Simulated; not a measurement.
Coulomb parameter of the 6d shell of the dubnium ion Db2+ in the model configuration [Rn] 5f14 6d1 7s1 7p1, as a second difference U = [E(n + 0.25) + E(n - 0.25) - 2 E(n)] / (0.25)^2 with all orbitals relaxed. "Bare": the charge of the atom changes with n. "Screened": the 7p shell takes up the change at fixed total charge, which measures U(6d,6d) + U(7p,7p) - 2 U(6d,7p). All-electron calculation, scalar-relativistic Kohn-Sham, SCAN, spin-unpolarised, spherical densities, finite nucleus; meta-GGA in the generalised Kohn-Sham scheme; Fermi nuclear charge, rms radius 5.96 fm (estimated from 0.836 A^(1/3) + 0.57 fm). Program: a radial shooting solver on a logarithmic mesh with Libxc functionals.

| case | configuration | E - E(n) (eV) |
|---|---|---|
| start | [Rn] 5f14 6d1 7s1 7p1 | 0.000 |
| bare +0.25 | [Rn] 5f14 6d1.25 7s1 7p1 | -5.104 |
| bare -0.25 | [Rn] 5f14 6d0.75 7s1 7p1 | 5.714 |
| screened +0.25 | [Rn] 5f14 6d1.25 7s1 7p0.75 | -1.872 |
| screened -0.25 | [Rn] 5f14 6d0.75 7s1 7p1.25 | 1.929 |

U(bare) = 9.767 eV, U(screened by 7p) = 0.910 eV, against the Slater integral F0(6d,6d) = 11.902 eV with frozen orbitals.

Timing: 5 timed runs behind this took 0.18 to 0.21 s of wall time each (median 0.19 s), on one thread (processor not recorded).
